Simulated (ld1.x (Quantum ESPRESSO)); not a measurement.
Pseudopotential generation for Fr: TM, PBE, fully relativistic.

- Element: francium
- Generator: ld1.x (Quantum ESPRESSO) 7.5
- Type: norm-conserving Troullier–Martins (Kleinman–Bylander form)
- Functional: PBE
- Relativity: fully relativistic
- Frozen core: [Rn]
- Valence charge: 1
- Reference configuration: 6d1 7s0 7p0
- Partial waves: 7p (bound, empty): rc 3.55 bohr; 6d (bound): rc 4.20 bohr; 7s (bound, empty): rc 3.55 bohr
- Local potential: the s channel
- Core correction: none

Open shells are filled in proportion to 2j + 1 (rel_dist='average').

Results:

| Item | Value |
| --- | --- |
| Cutoffs needed | 6 Ry and 6 Ry (the cutoffs (Ry, on a coarse ladder) from which the occupation-weighted sum of valence levels, in a spherical-Bessel basis at the reference potential, stays within 10 and 1 mRy of its value at 400 Ry) The cutoffs count occupied waves only; the empty 7p level needs 35 Ry at the loose tolerance. |
| Ghost test | ghost states, extra bound levels that the all-electron valence spectrum of the same l lacks: p1/2 at -21.9 eV, p3/2 at -12.6 eV; a true bound ghost makes a file unfit for plane-wave use (spherical-Bessel basis up to 400 Ry, 20 bohr box) |
| Largest excitation error | +155 meV (all-electron minus pseudo) for 6d0 7s0 7p1, out of 4 test configurations |

Generation and tests took about 1.9 s on one core of a shared server CPU.
